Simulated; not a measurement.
Effect of the nuclear size on neutral moscovium, [Rn] 5f14 6d10 7s2 7p3. All-electron calculation, Dirac Kohn-Sham, relativistic LDA (MacDonald-Vosko exchange, VWN5 correlation), spin-unpolarised, spherical densities, finite nucleus; open shells fill j = l - 1/2 first; Fermi nuclear charge, rms radius 6.1 fm. Program: a radial shooting solver on a logarithmic mesh with Libxc functionals. The rms radius is varied about that value; shifts are against it.

rms radius (fm),total energy shift (eV),density at nucleus (e/bohr^3),1s1/2 shift (meV),2s1/2 shift (meV),6s1/2 shift (meV),6p1/2 shift (meV),7s1/2 shift (meV),7p1/2 shift (meV),7p3/2 shift (meV)
5.2003,-1000,5.275e+07,-348000,-77000,-416,-62.1,-55.4,-1.96,3.71
5.835,-298,4.704e+07,-104000,-22900,-124,-18.6,-16.5,-0.587,1.11
6.1036,0,4.498e+07,0.000,0.000,0.000,0.000,0.000,0.000,0.000
6.36,285,4.317e+07,99100,21900,118,17.8,15.7,0.564,-1.06
7.2572,1280,3.785e+07,446000,98300,530,80.4,70.5,2.56,-4.78

Slopes of the eigenvalues against <r^2> in GHz/fm^2, as finite differences over the two radii next to the reference (eigenvalue slopes, not the field-shift constants of lines): 1s1/2 7660000, 2s1/2 1690000, 6s1/2 9120, 6p1/2 1370, 7s1/2 1210, 7p1/2 43.4, 7p3/2 -81.7.

Timing: 5 timed runs behind this took 0.23 s of wall time each, on one thread of Arm Neoverse V2. The hosts were shared with other jobs, which can slow a run.
